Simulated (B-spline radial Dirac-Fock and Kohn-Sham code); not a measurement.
## Internal conversion coefficients of Ts at 100 keV

Z = 117 (tennessine), transition energy 100 keV. Calculated with a B-spline atomic structure program, using a Dirac-Hartree-Slater potential of the neutral atom with a Latter tail (no hole, which puts coefficients of high multipoles low close above an edge), finite nucleus with surface currents. The K shell is not open to conversion at this energy. Subshells that would emit electrons below 1 keV are left out.

```
subshell  electron energy (keV)        E1      E5        M1      M4        M5
      L1                  54.78    0.0474    1890      44.2   11300     52600
      L2                  55.62    0.0781   65100      10.2    1270      6630
      L3                  69.77    0.0484   24300    0.0613  104000  1.20e+06
      M1                  87.70    0.0125    2610      11.1    8380     66100
      M2                  88.18    0.0171   58500      2.91    1110      9020
      M3                  91.64    0.0121   11800    0.0182   49700    765000
      M4                  92.45   0.00186   48900   0.00191    1020     19200
      M5                  93.01   0.00182   29400  0.000812    5840    224000
      N1                  96.38   0.00377    1160      3.30    3160     27700
      N2                  96.63   0.00490   22800     0.874     428      3850
      N3                  97.63   0.00356    4100   0.00555   17100    282000
      N4                  98.03  0.000624   19900  0.000673     415      8200
      N5                  98.19  0.000611   11800  0.000283    2280     92200
      N6                  98.72  1.78e-05     247  8.17e-06    8.22       401
      N7                  98.76  1.99e-05     334  6.43e-06    3.85      1050
   total                            0.238  325000      74.4  215000  2.92e+06
```

Question: For a pure M1 transition, what fraction of decays emits a photon?

Answer: 1/(1 + α) = 0.0133 with the total α = 74.4; the total includes the outer subshells that are not listed.
